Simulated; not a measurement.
Reactions of `BC[O][Al]([F])[SH]`.

Computed with an electronic-structure code on PBE0-D4/def2-TZVP structures; ΔE is electronic, products minus reactants. CBS: MP2 limit from def2 TZ/QZ plus the TZ coupled-cluster correction, frozen cores. This one scheme is used for every species. DFT in def2-TZVPP. B3LYP here is the variant with VWN-RPA as its local correlation; programs differ in this. For As, Ga outer-core shells are correlated without core-valence functions, which leaves a few kJ/mol of doubt a bond. Scalar relativity is left out up to krypton. One conformer a species, not always the lowest. Close contacts that the SMILES don't draw, and that count in the energies: O···B 1.68 Å in `BCO`.

```csv
reaction,ωB97M-V (kJ/mol),B3LYP-D4 (kJ/mol),CCSD(T)/CBS(def2) (kJ/mol)
`BC[O][Al]([F])[SH]` + CH₃OH → `C[O][Al]([F])[SH]` + `BCO`,-4,4,-2
`BC[O][Al]([F])[SH]` + `[OH][AlH2]` → `B[CH2][AlH][OH]` + `[OH][Al]([F])[SH]`,-142,-135,-148
`BC[O][Al]([F])[SH]` + `[SH][GaH][Cl]` → `B[S][GaH][Cl]` + `C[O][Al]([F])[SH]`,-81,-84,-87
`BC[O][Al]([F])[SH]` + H₂S → `BCS` + `[OH][Al]([F])[SH]`,-41,-36,-46
`BC[O][Al]([F])[SH]` + `C=C=C=C` → `BC=C=C=C` + `C[O][Al]([F])[SH]`,-32,-38,-36
`BC[O][Al]([F])[SH]` + `OC[AsH2]` → `B[AsH]CO` + `C[O][Al]([F])[SH]`,-19,-20,-28
`BC[O][Al]([F])[SH]` + H₂O → `[OH][Al]([F])[SH]` + `BCO`,-5,5,-1
`BC[O][Al]([F])[SH]` + `CBNC` → `BN(C)BC` + `C[O][Al]([F])[SH]`,-98,-99,-103
`BC[O][Al]([F])[SH]` + `OC(F)CF` → `B[C@@H](F)[C@H](O)F` + `C[O][Al]([F])[SH]`,8,8,8
`BC[O][Al]([F])[SH]` + `B[SiH2]O` → `BO[SiH2]B` + `C[O][Al]([F])[SH]`,-139,-144,-142
```

Largest T1 diagnostic: 0.014, for `C=C=C=C`.

Wall-clock times of runs on species here (3 to 14 atoms): PBE0-D4/def2-TZVPP single point (22 runs), 0.2 to 5.5 s each; PBE0-D4/def2-TZVP vibrational analysis (18 runs), 0.8 s to 3.1 min each. They ran on 2 to 4 threads of various AMD EPYC and Arm Neoverse processors (where recorded). Some hosts were shared, so the times are rough. The program was a development build.
